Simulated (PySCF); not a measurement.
Positional isomers: butadiene amino+boryl. All species are isolated molecules in the gas phase. One relaxed conformer stands for each flexible species; it need not be the lowest. Strings in code marks are SMILES. All members: neutral, multiplicity 1. Level: PBE0-D4/def2-TZVP (PySCF), beside PBE-D3(BJ)/def2-TZVP // PBE0-D4/def2-TZVP (PySCF) at the same geometries. Delta-SCF ions had no search for a lower state.  The removal energy is E(N − 1 electrons) − E(N electrons) at the parent's geometry.

| species | vertical ionisation energy (Delta-SCF), PBE (eV) | vertical ionisation energy (Delta-SCF), PBE0-D4 (eV) |
|---|---|---|
| `B/C(N)=C\C=C` | 7.61 | 7.61 |
| `B/C(C=C)=C\N` | 7.61 | 7.62 |
| `B/C=C\C=C/N` | 7.80 | withheld |
| `B/C(C=C)=C/N` | 7.89 | 7.91 |
| `BC(=C)C(=C)N` | 8.08 | 8.10 |
| `B/C=C/C(=C)N` | 8.31 | 8.33 |
| `B/C=C(\N)C=C` | 8.39 | 8.37 |

Problem. Fit y = a + b·x, y being the vertical ionisation energy (Delta-SCF) at the first level, to the 6 complete rows by least squares, with x = the PBE value in eV. Give a, b and the rms residual, and predict the withheld value.

Solution. Means of the 6 rows: x̄ = 7.9817, ȳ = 7.99 eV. Σ(x − x̄)² = 0.56888 and Σ(x − x̄)(y − ȳ) = 0.5637, so b = 0.991 and a = ȳ − b·x̄ = 0.080 eV. The rms residual is 0.014 eV. At x = 7.8 the line gives 7.81 eV. The run for `B/C=C\C=C/N` gave 7.77 eV, so the line is off by 0.04 eV, more than twice the rms residual.

Codes: PySCF.
